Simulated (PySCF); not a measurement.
All values below come from ωB97X-D3(BJ)/def2-TZVP // PBE0-D3(BJ)/def2-SVP (PySCF). Gas-phase values, no solvent. One relaxed conformer stands for a flexible species; it need not be the lowest. Excitations are Tamm–Dancoff values on a coarser integration grid. The basis has no diffuse functions, so Rydberg states are missing or too high.

Reference species (SMILES): `c1coc(-c2cccs2)c1` (O–C–C–S torsion 180°) (neutral, multiplicity 1).

```
Property                                       Result
-------------------------------------------  --------
S1 excitation (TDA)                           4.66 eV
HOMO                                         -7.92 eV
S1 oscillator strength                          0.611
brightest of the four lowest singlets (TDA)   4.66 eV
```

Changed species: `c1c(C2CC=CC=2)scc1` (C–C–C–S torsion 0°) (E = C; the reference has E = O).

Problem. Give the shifts of the S1 excitation (TDA), HOMO, S1 oscillator strength and brightest of the four lowest singlets (TDA).

Solution. the S1 excitation (TDA) falls by 0.47 eV, to 4.19 eV; the HOMO rises by 0.20 eV, to -7.72 eV; the S1 oscillator strength decreases by 0.094, to 0.517; the brightest of the four lowest singlets (TDA) drops by 0.47 eV, to 4.19 eV.
